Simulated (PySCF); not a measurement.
## The third ionisation energy along the noble gases

Calculated with PySCF 2.14 from differences of total energies of unrestricted determinants, without spin-orbit coupling. Values in eV. The last column holds reference values (NIST; (s) semi-empirical, (t) theoretical, else measured). Unmarked ones compare directly (S terms, centres of terms, or small fine structure); those marked * lie between the lowest fine-structure levels and include a spin-orbit shift.

| element | configurations | MP2 (valence) | SCS-MP2 (valence and next inner shell) | CCSD (valence and next inner shell) | LDA | PBE0 | r2SCAN | reference |
| --- | --- | --- | --- | --- | --- | --- | --- | --- |
| Ne (ANO-RCC-VTZP, spin-free X2C) | [He] 2s2 2p4 → [He] 2s2 2p3 | 63.029 | 63.137 | 63.084 | 63.617 | 63.735 | 63.616 | 63.423 * |
| Ar (ANO-RCC-VTZP, spin-free X2C) | [Ne] 3s2 3p4 → [Ne] 3s2 3p3 | 40.190 | 40.277 | 40.313 | 40.824 | 40.712 | 40.679 | 40.735 ± 0.012 (s) * |
| Kr (ANO-RCC-VTZP, spin-free X2C) | [Ar] 3d10 4s2 4p4 → [Ar] 3d10 4s2 4p3 | 35.041 | 35.168 | 35.220 | 35.828 | 35.541 | 35.615 | 35.838 ± 0.02 * |
| Xe (ANO-RCC-VTZP, spin-free X2C) | [Kr] 4d10 5s2 5p4 → [Kr] 4d10 5s2 5p3 | 30.068 | 30.294 | 30.366 | 30.858 | 30.527 | 30.520 | 31.05 ± 0.04 (s) * |
| Rn (ANO-RCC-VTZP, spin-free X2C) | [Xe] 4f14 5d10 6s2 6p4 → [Xe] 4f14 5d10 6s2 6p3 | 28.226 | 28.507 | 28.560 | 29.054 | 28.682 | 28.585 | 29.4 ± 1 (s) * |

For Rn a determinant mixes LS terms or the coupling is close to jj, so these rows are model values.

"Valence" correlates the outer s and p shells and, in groups 3 to 12 and the f block, the outer d or f shell, open or full, or the next shell where the ion has no valence electron left; the wider scheme adds the next inner shell.
